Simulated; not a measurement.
Reactions of `CO[SiH]([SiH3])Cl`.

Isolated molecules relaxed with PBE0-D4/def2-TZVP; ΔE leaves out vibrations. CBS: MP2 limit from def2 TZ/QZ plus the TZ coupled-cluster correction, frozen cores. This one scheme is used for every species. For Br outer-core shells are correlated without core-valence functions, which leaves a few kJ/mol of doubt a bond. Scalar relativity is left out up to krypton. Each species was taken in one conformer, which may not be the lowest.

Task: Order these by ΔE at CCSD(T)/CBS, lowest first. (An estimate is asked.)
A. `CO[SiH]([SiH3])Cl` + NH₃ → `CO[SiH](N)Cl` + SiH₄
B. `CO[SiH]([SiH3])Cl` + `C=C(O)Br` → `C=C(Br)OC` + `O[SiH]([SiH3])Cl`
C. `CO[SiH]([SiH3])Cl` + NH₃ → `N[SiH]([SiH3])Cl` + CH₃OH
D. `CO[SiH]([SiH3])Cl` + `ClC1=CCO1` → `[SiH3]C1=CCO1` + `CO[SiH](Cl)Cl`
E. `CO[SiH]([SiH3])Cl` + dimethylamine → `CN(C)[SiH]([SiH3])Cl` + CH₃OH

Result: D (-165.8 kJ/mol), A (-72.0 kJ/mol), B (-12.1 kJ/mol), E (+36.1 kJ/mol), C (+44.1 kJ/mol).

Largest T1 diagnostic: 0.014, for `[SiH3]C1=CCO1`.

Wall times of runs on species here: PBE0-D4/def2-TZVP vibrational analysis (12 runs), 7.5 s to 9.1 min each. They ran on 2 to 8 threads of various AMD EPYC, Arm Neoverse and Intel Xeon processors (where recorded). Some shared hosts; development build.
